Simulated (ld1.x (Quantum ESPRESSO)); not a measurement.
**Pseudopotential generation for Yb: TM, LDA (PZ), scalar-relativistic.**

Input for ld1.x (Quantum ESPRESSO) 7.5:

```
&input
   title='Yb', zed=70., rel=1, dft='PZ', iswitch=3,
   config='[Xe] 4f14 5d0 6s1.75 6p0.25',
   nld=4, rlderiv=3.85, eminld=-6.0, emaxld=5.0, deld=0.02
 /
 &inputp
   pseudotype=2, tm=.true., lloc=3,
   nlcc=.false.,
   file_pseudopw='Yb.UPF', file_wfcaegen='ae.wfc', file_wfcncgen='nc.wfc', file_beta='beta', file_chi='chi'
 /
4
5S  1  0   2.00   0.00  1.80  1.80  0.0
5P  2  1   6.00   0.00  1.90  1.90  0.0
5D  3  2   0.00   0.00  3.55  3.55  0.0
4F  4  3  14.00   0.00  0.90  0.90  0.0
 &test
   configts(1)='4f14 5s2 5p6 5d0 6s1.75 6p0.25'
 /
```

Command:

```bash
ld1.x < Yb.in > Yb.out
```

Resulting log (shortened: banner, matrices, multipoles, cross overlaps and the repeated all-electron block are left out):

```
[... start of the log left out ...]

      Wfc   5S  rcut= 1.780  Using Troullier-Martins method

      Wfc   5P  rcut= 1.918  Using Troullier-Martins method

      Wfc   5D  rcut= 3.584  Using Troullier-Martins method

       Warning: n=2, l=0 expected 1 nodes, found 3
       Setting wfc to zero for this iteration
       (This warning will only be printed once per wavefunction)

       Warning: n=3, l=1 expected 1 nodes, found 2
       Setting wfc to zero for this iteration
       (This warning will only be printed once per wavefunction)

     ------------------- End of pseudopotential generation -------------------

     Computing logarithmic derivative in   3.83924

       Warning: n=1, l=0 expected 0 nodes, found 2
       Setting wfc to zero for this iteration
       (This warning will only be printed once per wavefunction)

       Warning: n=2, l=1 expected 0 nodes, found 1
       Setting wfc to zero for this iteration
       (This warning will only be printed once per wavefunction)

     [... 2 repeated lines left out ...]
       (This warning will only be printed once per wavefunction)

 %%%%%%%%%%%%%%%%%%%%%%%%%%%%%%%%%%%%%%%%%%%%%%%%%%%%%%%%%%%%%%%%%%%%%%%%%%%%%%
     Error in routine run_pseudo (1):
     Errors in PS-KS equation
 %%%%%%%%%%%%%%%%%%%%%%%%%%%%%%%%%%%%%%%%%%%%%%%%%%%%%%%%%%%%%%%%%%%%%%%%%%%%%%

     stopping ...
```

The run stopped because the pseudo-atom solver did not find the valence states with the expected number of nodes, which is the usual sign of a ghost state.

The run took about 1.5 s on one core of a shared server CPU.
